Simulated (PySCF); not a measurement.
Compound: C₅H₇FO₂S.
SMILES: `C[C@@H]1CC(F)=CS1(=O)=O`

The closed-shell SCF was solved with PySCF and density fitting under several settings on one GFN2-xTB geometry (grid level 2 and gas phase unless stated).

```tsv
settings	basis functions	SCF cycles	E (Eh)	HOMO (eV)	LUMO (eV)	dipole (D)
PBE0/pcSseg-1	195	14	-842.4562	-8.10	-0.67	4.28
PBE0/def2-SVPD	252	14	-842.1048	-8.20	-0.78	4.37
```

Problem. Estimate the rows for these settings: (1) PBE/pcSseg-1; (2) KT2/pcSseg-1, energy threshold 1e-07 Eh; (3) mPW1PW91/def2-SVP, fitting basis def2-universal-jkfit.

Solution. 
```tsv
settings	basis functions	SCF cycles	E (Eh)	HOMO (eV)	LUMO (eV)	dipole (D)
PBE/pcSseg-1	195	17	-842.4209	-6.66	-1.59	4.02
KT2/pcSseg-1, energy threshold 1e-07 Eh	195	12	-853.0945	-6.74	-1.59	4.01
mPW1PW91/def2-SVP, fitting basis def2-universal-jkfit	165	12	-842.5876	-7.99	-0.58	4.25
```

Problem. Over all rows, what range does the HOMO–LUMO gap span?

Solution. From 5.07 eV (PBE/pcSseg-1) to 7.43 eV (PBE0/pcSseg-1). The functional of the narrowest has no exact exchange, that of the widest 25 % exact exchange.

Problem. And the dipole moment?

Solution. From 4.01 D (KT2/pcSseg-1, energy threshold 1e-07 Eh) to 4.37 D (PBE0/def2-SVPD); the largest is 1.09 times the smallest, and the median is 4.25 D.

Problem. Compare two rows with the functional PBE0: PBE0/pcSseg-1 and PBE0/def2-SVPD. Which energy is lower, and by how much?

Solution. PBE0/pcSseg-1 (195 functions) lies 0.3514 Eh or 221 kcal/mol below PBE0/def2-SVPD (252 functions). The smaller set gives the lower energy; the two sets aren't nested, so the variational bound doesn't order them by size.

Whole jobs, the steps after the SCF included, on an Arm Neoverse V1 with one thread, shared host:

```json
{"settings": "PBE0/pcSseg-1", "work after the SCF": "shieldings, ring-centre shieldings, charges and field gradients", "wall time": "33 s", "peak memory": "0.86 GiB"}
{"settings": "PBE0/def2-SVPD", "work after the SCF": "6 singlets by full TDDFT, 2 Tamm–Dancoff triplets, polarisability", "wall time": "59 s", "peak memory": "1.0 GiB"}
{"settings": "PBE/pcSseg-1", "work after the SCF": "shieldings, ring-centre shieldings", "wall time": "44 s", "peak memory": "0.83 GiB"}
{"settings": "KT2/pcSseg-1, energy threshold 1e-07 Eh", "work after the SCF": "shieldings, ring-centre shieldings, charges and field gradients", "wall time": "42 s", "peak memory": "0.75 GiB"}
{"settings": "mPW1PW91/def2-SVP, fitting basis def2-universal-jkfit", "work after the SCF": "shieldings, ring-centre shieldings", "wall time": "23 s", "peak memory": "0.74 GiB"}
```

Cycle counts include a coarse-grid stage where the run had one. KT2 was designed for NMR shieldings or shifts; total energies of different functionals aren't comparable.

One conformer stands for the species.
